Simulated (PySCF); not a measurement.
Can point charges reproduce the dipole moment of `C1CCC1C[C@@H]([Si@H](P)[SiH3])C`?

Coordinates (PBE0-D3(BJ)/def2-SVP, Å) and charges (e) from the PBE0/pcSseg-1 density (PySCF):

```csv
atom,x,y,z,Mulliken,IAO,Hirshfeld,ESP-fitted
C1,0.493,-1.425,-0.943,-0.2416,-0.4020,-0.1146,-0.6727
C2,0.413,-0.089,-0.205,-0.5754,-0.3449,-0.1026,+0.3436
C3,-0.773,-0.001,0.764,-0.0974,-0.2469,-0.0712,-0.2680
C4,-2.133,-0.050,0.092,-0.3532,-0.0983,-0.0220,+0.3203
C5,-3.391,0.255,0.933,-0.1428,-0.2592,-0.0708,-0.2370
C6,-3.969,1.010,-0.279,-0.2310,-0.2557,-0.0702,-0.0352
C7,-2.541,1.104,-0.849,-0.1713,-0.2646,-0.0731,-0.2602
Si8,2.040,0.288,0.706,+0.2366,+0.4315,+0.2161,+0.2131
Si9,3.914,0.058,-0.684,+0.2019,+0.2517,+0.1947,+0.0368
P10,1.920,2.398,1.551,-0.2087,-0.0999,-0.0163,-0.3690
H11,0.648,-2.262,-0.242,+0.1206,+0.1333,+0.0385,+0.1518
H12,-0.432,-1.635,-1.505,+0.1293,+0.1363,+0.0396,+0.1616
H13,1.321,-1.446,-1.669,+0.1362,+0.1346,+0.0374,+0.1661
H14,0.305,0.720,-0.954,+0.1576,+0.1316,+0.0326,-0.0210
H15,-0.711,0.940,1.340,+0.1327,+0.1237,+0.0244,+0.0492
H16,-0.701,-0.816,1.508,+0.1253,+0.1264,+0.0348,+0.0351
H17,-2.269,-1.014,-0.426,+0.1229,+0.1195,+0.0336,-0.0102
H18,-3.152,0.941,1.762,+0.1124,+0.1277,+0.0374,+0.0747
H19,-3.960,-0.595,1.339,+0.1228,+0.1277,+0.0345,+0.0499
H20,-4.609,0.359,-0.894,+0.1175,+0.1311,+0.0371,+0.0437
H21,-4.511,1.948,-0.091,+0.1210,+0.1297,+0.0355,+0.0358
H22,-2.048,2.044,-0.551,+0.1122,+0.1255,+0.0353,+0.0931
H23,-2.403,0.970,-1.933,+0.1232,+0.1261,+0.0328,+0.0495
H24,2.179,-0.628,1.886,-0.0016,-0.1000,-0.0803,-0.0616
H25,4.114,-1.344,-1.173,-0.0598,-0.0943,-0.0740,-0.0327
H26,3.748,0.949,-1.877,-0.0606,-0.0959,-0.0767,-0.0489
H27,5.146,0.482,0.051,-0.0561,-0.0903,-0.0739,-0.0393
H28,3.264,2.393,2.034,+0.0693,+0.0013,-0.0074,+0.1296
H29,2.269,3.025,0.314,+0.0579,-0.0056,-0.0114,+0.1019
```

**Question.** What dipole does each set of charges give (1 e·Å = 4.803 D), and what does the density give?

**Answer.** The full density gives (-0.40, -0.65, -0.73) D, 1.06 D in size; dipole vectors point from the negative to the positive end.

| scheme | μx | μy | μz | size (D) | share of the full size (%) | angle to the full dipole (°) |
| --- | --- | --- | --- | --- | --- | --- |
| Mulliken | 0.52 | -0.67 | 0.08 | 0.85 | 80 | 79 |
| IAO | 0.01 | -0.37 | 0.26 | 0.45 | 43 | 85 |
| Hirshfeld | -0.51 | 0.03 | 0.20 | 0.54 | 51 | 86 |
| ESP-fitted | -0.44 | -0.61 | -0.70 | 1.02 | 97 | 3 |

**Question.** Which set comes closest?

**Answer.** Length of the difference vector: ESP-fitted 0.06 D, IAO 1.11 D, Hirshfeld 1.16 D, Mulliken 1.23 D. Closest: ESP-fitted. The schemes that divide the density aren't constrained to reproduce the dipole.

**Question.** What is left for the Hirshfeld atoms' own dipoles?

**Answer.** The shares of the density sum to the whole, so what Σ q r misses lies in dipoles about the nuclei. The atomic dipoles sum to (-0.40, -0.65, -0.73) − (-0.51, 0.03, 0.20) = (0.11, -0.68, -0.93) D, 1.16 D in size.

**Question.** With the origin at the mean of the coordinates, (-0.201, 0.296, 0.000) Å, which are the largest single terms, by size, of the Hirshfeld dipole along the direction of the full one?

**Answer.** Si8 -1.38, Si9 -0.88, C1 -0.80, H27 +0.77, H24 +0.63 D; all 29 atoms together +0.04 D. The single terms depend on the origin, their sum doesn't.

**Question.** Give the size of the full dipole in other units.

**Answer.** 1.06 D = 0.417 au = 0.221 e·Å = 3.54 × 10⁻³⁰ C·m.

One conformer (not necessarily the lowest) at the PBE0-D3(BJ)/def2-SVP geometry, without solvent, vibrations or thermal averaging.

The values belong to the conformer `[CH3:1][C@@H:2]([CH2:3][CH:4]1[CH2:5][CH2:6][CH2:7]1)[Si@@H:8]([SiH3:9])[PH2:10]`: C1–C2–C3–C4 -65°, C2–C3–C4–C5 -170°, C1–C2–Si8–Si9 50°, H–P10–Si8–C2 -175°, H–P10–Si8–C2 -81°.

The PBE0/pcSseg-1 NMR shielding run behind this (29 atoms in its input) needed 99 s (wall time) on one thread (processor not recorded).
